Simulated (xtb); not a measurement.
H₄Al₂Br₂, singlet, from a rough starting geometry (GFN-xTB shapes and energies of metal compounds can be far from the true ones).

Here is a job for xtb.
```
$ xtb mol.xyz --gfn 2 --opt vtight --json

# file mol.xyz
8

Al     1.56452253     0.00675392    -0.01694085
Al    -1.64093923    -0.01389797    -0.02754699
Br     0.00216513     1.82226992    -0.00641106
H      2.33319447     0.01821493     1.38320849
H      2.27922669     0.01908300    -1.30943752
Br     0.02043937    -1.82174994    -0.01498390
H     -2.30754736     0.00147989     1.37430729
H     -2.28168153    -0.02510538    -1.40516032
```

### Question
What total energy at the end of the optimisation does GFN2-xTB (xtb 6.7.1) give?

### Answer
-12.5260 Eh

### Question
Give the HOMO-LUMO gap at the level GFN2-xTB.

### Answer
5.81 eV

### Question
What is the computed dipole moment (GFN2-xTB)?

### Answer
0.01 D
